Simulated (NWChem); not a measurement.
Species: AlH5S; SMILES of its parts S.[AlH3]

```xyz
7

Al     0.0273    -1.3916     0.0123
H      1.5402    -1.6246     0.4631
H     -1.1402    -1.4963     1.0951
H     -0.3453    -1.5739    -1.5308
S      0.1600     1.2099     0.0480
H      0.9222     1.4140    -1.0470
H     -0.9887     1.5047    -0.5964
```
Atoms are numbered in this order, from 1.

All runs use the structure optimised with B3LYP/6-31G* (spherical d). B3LYP is NWChem's, with the RPA form of VWN correlation.

 Unshifted, non-relativistic core excitations; the lowest 4 roots alone, so stronger bands may lie above.

Q: List the first S K-edge excitations from B3LYP/cc-pVTZ, restricted-window TDA (NWChem).

A: 
```
state  energy (eV)  dipole oscillator strength           leading excitation (squared amplitude)
-----  -----------  --------------------------  -----------------------------------------------
S1          2417.5                      0.0041    1s of atom 5 or its equivalents → LUMO (0.99)
S2          2418.1                      0.0020  1s of atom 5 or its equivalents → LUMO+1 (0.87)
S3          2419.3                      0.0016  1s of atom 5 or its equivalents → LUMO+2 (0.84)
S4          2421.0                      0.0002  1s of atom 5 or its equivalents → LUMO+3 (0.97)
```
